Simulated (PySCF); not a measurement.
Intended: CH6AlO4Si (SMILES [CH3][Al][O][Si](O)(O)O), doublet, geometry from GFN2-xTB (such geometries of metal compounds can be far from the true shape) (the spin is typed, not shown lowest), MP2/STO-3G in PySCF.

PySCF was given this input:
```python
from pyscf import gto, scf, mp

mol = gto.M(
    atom='''
Al   -0.85592216    1.61403498
C    -2.88406648    1.74480945    1.23865118
H    -3.34457240    0.87286602    1.71066228
H    -3.32937802    1.84784851    0.24558581
H    -3.17115948    2.62297550    1.82100228
O     0.00993492    0.45099276    0.32701131
Si    0.76737054   -0.73001050   -0.52437645
O     0.59260543   -2.15006435    0.23393206
O     2.34454825   -0.38811200   -0.65596802
O     0.12888056   -0.84249895   -2.00810498
H    -0.26408299   -2.56548399    0.22179979
H     2.88446748   -0.42705085    0.12756985
H     0.30517176   -0.14485963   -2.63164443
''',
    basis='sto-3g',
    charge=0,
    spin=1,
    verbose=4,
)

mf = scf.UHF(mol)
mf.kernel()

pt = mp.MP2(mf)
pt.kernel()
print('E(MP2) = %.10f' % pt.e_tot)
```

What the program printed (banner, timings and long lists left out):

```
Traceback (most recent call last):
  File "input.py", line 3, in <module>
  File "site-packages/pyscf/gto/mole.py", line 119, in M
  File "site-packages/pyscf/gto/mole.py", line 2558, in build
  File "site-packages/pyscf/gto/mole.py", line 392, in format_atom
  File "site-packages/pyscf/gto/mole.py", line 4028, in from_zmatrix
ValueError: Zmatrix format error at L1 C    -2.88406648    1.74480945    1.23865118
```

**Question.** Why isn't this the intended calculation, and what should change?

**Answer.** The z coordinate of atom 1 was lost. The program stops before any SCF cycle: `ValueError: Zmatrix format error at L1 C    -2.88406648    1.74480945    1.23865118`. Mend: give three coordinates.
```diff
     atom='''
-Al   -0.85592216    1.61403498
-C    -2.88406648    1.74480945    1.23865118
-H    -3.34457240    0.87286602    1.71066228
-H    -3.32937802    1.84784851    0.24558581
-H    -3.17115948    2.62297550    1.82100228
-O     0.00993492    0.45099276    0.32701131
-Si    0.76737054   -0.73001050   -0.52437645
-O     0.59260543   -2.15006435    0.23393206
-O     2.34454825   -0.38811200   -0.65596802
-O     0.12888056   -0.84249895   -2.00810498
-H    -0.26408299   -2.56548399    0.22179979
-H     2.88446748   -0.42705085    0.12756985
-H     0.30517176   -0.14485963   -2.63164443
+Al   -0.855922    1.614035    1.172263
+C    -2.884066    1.744809    1.238651
+H    -3.344572    0.872866    1.710662
+H    -3.329378    1.847849    0.245586
+H    -3.171159    2.622975    1.821002
+O     0.009935    0.450993    0.327011
+Si    0.767371   -0.730011   -0.524376
+O     0.592605   -2.150064    0.233932
+O     2.344548   -0.388112   -0.655968
+O     0.128881   -0.842499   -2.008105
+H    -0.264083   -2.565484    0.221800
+H     2.884467   -0.427051    0.127570
+H     0.305172   -0.144860   -2.631644
 ''',
```
The mended run converges to -861.20855 Eh.
